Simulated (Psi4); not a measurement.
trifluoromethane (CHF3), singlet, geometry from GFN2-xTB. Base run: TPSS/STO-3G run with Psi4.

Psi4 was given this input:
```
memory 2 GB

molecule {
0 1
C     0.00184574    0.00147866    0.33702587
H     0.00789083    0.00632154    1.44084271
F     0.02727377    1.24268325   -0.13386700
F     1.06198689   -0.64643979   -0.13124532
F    -1.09136790   -0.59793163   -0.11966522
}

set {
  basis sto-3g
}

energy('tpss')
print_variables()
```

Each row names what was changed in the base input (with any setting that the change needs).

```
change                                            ΔE vs base (eV)  point group used  SCF cycles
------------------------------------------------  ---------------  ----------------  ----------
base                                                         0.00                c1           6
molecule keys = symmetry c1, no_reorient, no_com             0.00                c1           6
molecule keys = no_reorient                                  0.00                c1           6
molecule keys = symmetry c1                                  0.00                c1           6
jitter_ang = 0.002                                          -0.01                c1           7
```
